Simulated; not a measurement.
Fm4+, 96 electrons, occupied as [Rn] 5f10.

Calculated with a radial shooting solver on a logarithmic mesh with Libxc functionals: Dirac Kohn-Sham, PBEsol, spin-unpolarised, spherical densities, finite nucleus; open shells are shared between the two j in proportion to 2j + 1; Fermi nuclear charge, rms radius 5.89 fm (estimated from 0.836 A^(1/3) + 0.57 fm).

Energy parts (Ry):
| part | energy |
|---|---|
| total | -69739.4976 |
| kinetic | 89743.4749 |
| electron-nucleus | -183752.9573 |
| Hartree | 25371.9172 |
| exchange-correlation | -1101.9324 |

Orbitals (lengths in bohr, moments of r in powers of bohr; <r^-3> diverges for s and p1/2; r(90%) holds 90 % of the orbital's charge):
orbital     occ.  eigenvalue (Ry)  r(90%)  <r^-3>
1s1/2          2        -10447.21  0.0225       -
2s1/2          2        -2018.765  0.0789       -
2p1/2          2        -1955.740  0.0677       -
2p3/2          4        -1526.285  0.0828   48040
3s1/2          2        -525.3703   0.192       -
3p1/2          2        -495.8072   0.184       -
3p3/2          4        -394.7209   0.212   12370
3d3/2          4        -348.0358   0.188    2220
3d5/2          6        -328.6051   0.196    1619
4s1/2          2        -142.6118   0.400       -
4p1/2          2        -128.7978   0.400       -
4p3/2          4        -101.3473   0.454    3417
4d3/2          4        -79.48798   0.456   586.5
4d5/2          6        -74.61321   0.471   414.8
4f5/2          6        -45.80084   0.464   107.6
4f7/2          8        -44.44649   0.471   99.52
5s1/2          2        -35.46362   0.799       -
5p1/2          2        -29.73450   0.829       -
5p3/2          4        -22.59225   0.944   884.1
5d3/2          4        -14.18004    1.05   130.6
5d5/2          6        -13.11735    1.09   90.62
5f5/2    4.28571         -3.85201    1.58   13.51
5f7/2    5.71429         -3.68985    1.63   12.17
6s1/2          2         -7.69122    1.74       -
6p1/2          2         -5.91391    1.92       -
6p3/2          4         -4.67823    2.24   146.0
6d3/2          0         -2.65112    3.00   13.67
6d5/2          0         -2.54143    3.11   9.367
7s1/2          0         -2.49762    3.81       -
7p1/2          0         -2.03037    4.30       -
7p3/2          0         -1.78294    4.81   31.46

The highest occupied level is 5f7/2 at -50.203 eV. For comparison, the ionisation energy in NIST's Atomic Spectra Database is 55 eV (theoretical). In exact Kohn-Sham theory the highest level is minus the ionisation energy, but local and semilocal functionals leave it too shallow, through self-interaction and a potential that decays too fast; potentials with the right tail come closer. Summed over all electrons, <r^2> = 44.51 bohr^2, which gives a Langevin (diamagnetic) susceptibility term of -35.3 x 10^-6 cm^3/mol.

Beside tabulated values, note that spin-unpolarised runs miss the spin-polarisation part of the exchange energy of open shells.

Timing: the run behind this took 0.2 s (wall time) on one thread (processor not recorded).
